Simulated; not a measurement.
Removal energies from the protactinium ion Pa10+, [Hg] 6p(1/2: 1, 3/2: 0), by Delta-SCF beside the eigenvalue of the level emptied. All-electron calculation, Dirac Kohn-Sham, relativistic LDA (MacDonald-Vosko exchange, VWN5 correlation), spin-unpolarised, spherical densities, finite nucleus; Fermi nuclear charge, rms radius of each element as measured or else 0.836 A^(1/3) + 0.57 fm. Program: a radial shooting solver on a logarithmic mesh with Libxc functionals. Sub-shells are occupied by j as written (lower j first in brackets).

\begin{tabular}{lrrr}
removed from & final configuration & Delta-SCF (eV) & -eigenvalue (eV) \\ \hline
6p1/2 & [Hg] & 154.53 & 146.90 \\
6s1/2 & [Xe] 4f14 5d10 6s1 6p(1/2: 1, 3/2: 0) & 175.33 & 167.17 \\
5d5/2 & [Xe] 4f14 5d(3/2: 4, 5/2: 5) 6s2 6p(1/2: 1, 3/2: 0) & 235.09 & 223.28 \\
5d3/2 & [Xe] 4f14 5d(3/2: 3, 5/2: 6) 6s2 6p(1/2: 1, 3/2: 0) & 243.18 & 231.11 \\
\end{tabular}

Run times: 5 timed runs behind this took 0.2 to 0.22 s of wall time each (median 0.22 s), on one thread (processor not recorded).
